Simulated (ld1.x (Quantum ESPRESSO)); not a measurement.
**Cutoff test, Ca (Z = 20), RRKJ**

calcium, norm-conserving RRKJ (Kleinman–Bylander form), made with ld1.x (Quantum ESPRESSO) 7.5 (PBE, scalar-relativistic). Core [Ne] 3s2, reference 3p6 3d0 4s2 4p0. Waves: 3p (bound): rc 1.40 bohr; 3d (bound, empty): rc 3.15 bohr; 4s (bound): rc 3.50 bohr. Local part: the s channel. Core correction: Bessel-smoothed model core inside 1.15 bohr. rho0 = 0.001.

The pseudo-atom Hamiltonian at the reference potential is diagonalised in spherical Bessel functions j_l(qr) that vanish at 20 bohr, with q² up to the cutoff. All-electron valence levels (Ry): 3p -2.0586, 4p -0.1031, 3d -0.1431, 4s -0.2768.

Problem. How do the lowest levels (Ry) of each channel move with the cutoff, and are there ghosts?

Solution.

```
cutoff (Ry)     p #1     p #2    p #3     d #1    d #2     s #1    s #2    f #1  Σ f·Δε (mRy)
          8  -1.2014  -0.0657  0.0552  -0.0055  0.0699  -0.2764  0.0006  0.0959        5143.9
         15  -1.9465  -0.0770  0.0510  -0.1394  0.0445  -0.2768  0.0006  0.0959         672.6
         30  -2.0443  -0.0783  0.0506  -0.1431  0.0443  -0.2768  0.0006  0.0959          85.7
         45  -2.0513  -0.0784  0.0505  -0.1431  0.0443  -0.2768  0.0006  0.0959          44.1
         70  -2.0583  -0.0784  0.0505  -0.1431  0.0443  -0.2768  0.0006  0.0959           2.1
        100  -2.0585  -0.0784  0.0505  -0.1431  0.0443  -0.2768  0.0006  0.0959           0.5
        400  -2.0586  -0.0784  0.0505  -0.1431  0.0443  -0.2768  0.0006  0.0959           0.0
```

Result: no extra level below or beside the all-electron valence levels (p, d, s, f tested); 10 mRy is reached at 60 Ry and 1 mRy at 80 Ry.

Its largest configuration-test error is -399 meV.

Run time: the calculation behind this needed 0.97 s on one thread (processor not recorded).
